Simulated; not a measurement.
Species: No2.5+. Configuration: [Rn] 5f12 7s1.5 (fractional occupations, a model configuration).

All-electron calculation, scalar-relativistic Kohn-Sham, LDA (Slater exchange, Perdew-Wang correlation), spin-unpolarised, spherical densities, finite nucleus; Fermi nuclear charge, rms radius 5.9 fm (estimated from 0.836 A^(1/3) + 0.57 fm). Program: a radial shooting solver on a logarithmic mesh with Libxc functionals.

Energy parts (eV):
total: -993825.36
kinetic: 1227679.00
electron-nucleus: -2567799.81
Hartree: 361341.05
exchange-correlation: -15045.59

Orbitals (lengths in bohr, moments of r in powers of bohr):
orbital  occ.  eigenvalue (eV)      <r^2>
1s          2        -149865.9  0.0001929
2s          2        -29228.59   0.002841
2p          6        -23287.29   0.002707
3s          2        -7638.112    0.01827
3p          6        -6026.480    0.02053
3d         10        -4844.208    0.01727
4s          2        -2080.115    0.08253
4p          6        -1555.954    0.09953
4d         10        -1105.711     0.1074
4f         14        -655.9640     0.1006
5s          2        -508.2986     0.3320
5p          6        -338.2596     0.4316
5d         10        -181.9927     0.5768
5f         12         -39.3767      1.150
6s          2         -96.0245      1.554
6p          6         -55.3754      2.450
7s        1.5         -23.8912      8.800

The highest occupied level is 7s at -23.891 eV. The electron density at the nucleus is 1.629e+07 e/bohr^3 (large components only). Summed over all electrons, <r^2> = 57.43 bohr^2, which gives a Langevin (diamagnetic) susceptibility term of -45.5 x 10^-6 cm^3/mol.

Cost: the calculation behind this took 0.26 s of wall time on one thread (processor not recorded).
